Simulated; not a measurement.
Results of a calculation; reference values are marked as such.
Question: The actinium ion Ac+, configuration [Rn] 7s2 (the NIST ground configuration). Level of theory: scalar-relativistic Kohn-Sham, PBE, spin-polarised, spherical densities, finite nucleus; Fermi nuclear charge, rms radius 5.6697 fm (a radial shooting solver on a logarithmic mesh with Libxc functionals). Some entries of the table are withheld. Estimate them.

orbital,occ.,eigenvalue (hartree),<r> (bohr),<1/r> (bohr^-1)
1s,2,-3932.058,0.01433,115.7
2s,2,-726.1970,0.06021,27.25
2p,6,-610.2550,0.05562,23.16
3s,2,-181.3011,0.1553,10.07
3p,6,-148.8111,0.1588,8.909
3d,10,-119.0826,0.1442,8.297
4s,2,-45.24486,0.3378,4.380
4p,6,-34.61192,0.3625,3.884
4d,10,-23.39058,0.3773,3.507
4f,14,-11.31844,0.3787,3.154
5s,2,-9.90845,0.7143,1.942
5p,6,-6.70003,0.8046,1.679
5d,10,(1),0.9605,1.372
6s,2,(2),(3),0.8202
6p,6,-0.99350,1.956,0.6574
7s,2,-0.34047,3.936,0.3188

Answer: 
(1) 5d eigenvalue (hartree): -3.20834
(2) 6s eigenvalue (hartree): -1.74972
(3) 6s <r> (bohr): 1.596

The run behind this took 0.36 s of wall time on one thread (processor not recorded).
